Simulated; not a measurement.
Gas-phase electronic energies from the program, PBE0-D4/def2-TZVP geometries. CCSD(T)/CBS is the MP2 limit (def2-TZVPP, def2-QZVPP) plus CCSD(T) − MP2 in def2-TZVPP, frozen cores. This one scheme is used for every species. Functionals use def2-TZVPP. Scalar relativity is left out up to krypton. Each species was taken in one conformer, which may not be the lowest.

`[NH2][Zn][AlH][Cl]` + `OCF` → `[NH2][Zn][O]CF` + `[AlH2][Cl]`  (cleavage of the Zn–Al bond)

```json
{"species": "`[NH2][Zn][AlH][Cl]`", "PBE-D4 energy (Eh)": "-2538.05134"}
{"species": "`OCF`", "PBE-D4 energy (Eh)": "-214.84163"}
{"species": "`[NH2][Zn][O]CF`", "PBE-D4 energy (Eh)": "-2049.31991"}
{"species": "`[AlH2][Cl]`", "PBE-D4 energy (Eh)": "-703.57051"}
```

(1) Work out ΔE.

Largest T1 diagnostic among the species: 0.015.

Results:

(1) ΔE = (-2049.31991) + (-703.57051) − (-2538.05134) − (-214.84163) = 0.00255 Eh = +1.6 kcal/mol. CCSD(T)/CBS gives -3.4 kcal/mol.

Leaving LDA and LC-ωPBE aside and taking each functional with its dispersion term where it has one, the values, not all of them listed here, spread over 6.3 kcal/mol, from B97M-V to PBE-D4. From BLYP to BHLYP (50 % exact exchange), in def2-TZVPP and without D4, ΔE moves by −2.0 kcal/mol.

Wall times of runs on species here: PBE0-D4/def2-TZVP vibrational analysis (4 runs), 2.9 s to 2.1 min each. They ran on 2 to 4 threads of various AMD EPYC and Arm Neoverse processors (where recorded), plus one NVIDIA H100 GPU for one of the runs. Some shared hosts and GPUs; development build.
